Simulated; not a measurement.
Consider the hydrogenolysis of a B–O bond: `O=CBO[SiH3]` + H₂ → `BC=O` + `O[SiH3]`.

Gas-phase electronic energies from the program, PBE0-D4/def2-TZVP geometries. CCSD(T)/CBS is the MP2 limit (def2-TZVPP, def2-QZVPP) plus CCSD(T) − MP2 in def2-TZVPP, frozen cores. This one scheme is used for every species. DFT in def2-TZVPP. HSE06 is defined as in plane-wave codes. One conformer a species, not always the lowest.

`O=CBO[SiH3]`:

Cartesian coordinates in Å:
```
O -0.001 0.455 1.658
C -1.107 0.119 1.291
B -1.306 -0.343 -0.242
O -0.220 -0.324 -1.013
Si 1.388 0.085 -0.761
H -1.944 0.141 2.022
H -2.363 -0.688 -0.690
H 2.016 -0.815 0.231
H 1.523 1.516 -0.409
H 2.015 -0.146 -2.087
```

H₂:

Z-matrix (Å, degrees):
```
H
H 1 0.746
```

`BC=O`:

Cartesian coordinates in Å:
```
B -0.177 -0.565 0.468
C 0.326 0.434 -0.586
O -0.348 1.384 -0.219
H -1.177 -1.174 0.242
H 0.356 -0.585 1.534
H 1.020 0.506 -1.441
```

`O[SiH3]`:

Cartesian coordinates in Å:
```
O 0.642 -1.059 -0.330
Si -0.034 0.382 0.097
H 0.060 -1.810 -0.447
H -1.008 0.856 -0.925
H 1.088 1.342 0.205
H -0.748 0.289 1.400
```

Task: Is it downhill or uphill in electronic energy at CCSD(T)/CBS, and by how much? (Best estimate.)

Result: the program gave: Uphill: ΔE = +131.1 kJ/mol.

Task: What do these levels give: r2SCAN-D4, r2SCANh-D4, HSE06-D4, PBE, BLYP, r2SCAN, r2SCAN0, MP2/def2-SVP, CCSD(T)/def2-TZVPP, HF/CBS(def2), MP2/CBS(def2), CCSD/CBS(def2)? (Estimate.)

Result: the program gave: r2SCAN-D4 124.8, r2SCANh-D4 126.4, HSE06-D4 124.1, PBE 112.5, BLYP 114.0, r2SCAN 122.8, r2SCAN0 126.0, MP2/def2-SVP 155.5, CCSD(T)/def2-TZVPP 131.0, HF/CBS(def2) 126.2, MP2/CBS(def2) 133.1, CCSD/CBS(def2) 129.6 kJ/mol.

Task: What do rigid-rotor, harmonic-oscillator terms from PBE0-D4/def2-TZVP frequencies (298.15 K, 1 bar) make of the CCSD(T)/CBS value? (An estimate is asked.)

Result: the program gave: ΔZPE = +11.4 kJ/mol, ΔH = +140.3 kJ/mol, ΔS = 63 J/(mol·K), ΔG = +121.4 kJ/mol.

Largest T1 diagnostic among the species: 0.021, so the coupled-cluster value is less sure than usual.

From BLYP to BHLYP (50 % exact exchange), in def2-TZVPP and without D4, ΔE moves by +13.0 kJ/mol. The D4 term adds +12.0 kJ/mol with B3LYP and +6.5 kJ/mol with PBE0; it sums over pairs of atoms, weighted by their polarisabilities, and B3LYP, whose exchange is more repulsive, gets the larger term.

B3LYP here is the variant with VWN-RPA as its local correlation; programs differ in this.

Wall times of runs on species here (2 to 10 atoms): CCSD(T)/def2-QZVPP single point, 0.15 s on 2 threads; PBE0-D4/def2-TZVPP single point (4 runs), 0.05 to 2.2 s each on 2 to 4 threads; r2SCANh-D4/def2-TZVPP single point (4 runs), 0.2 to 4.2 s each on 2 to 4 threads; MP2/def2-QZVPP single point (3 runs), 4.3 to 18 s each on 2 to 4 threads; CCSD(T)/def2-TZVPP single point (4 runs), 0.1 s to 1.7 min each on 2 to 4 threads; PBE0-D4/def2-TZVP vibrational analysis (4 runs), 0.15 s to 1.9 min each on 2 to 4 threads. The processor was Arm Neoverse V1 (where recorded). Some hosts were shared, and the program was a development build.
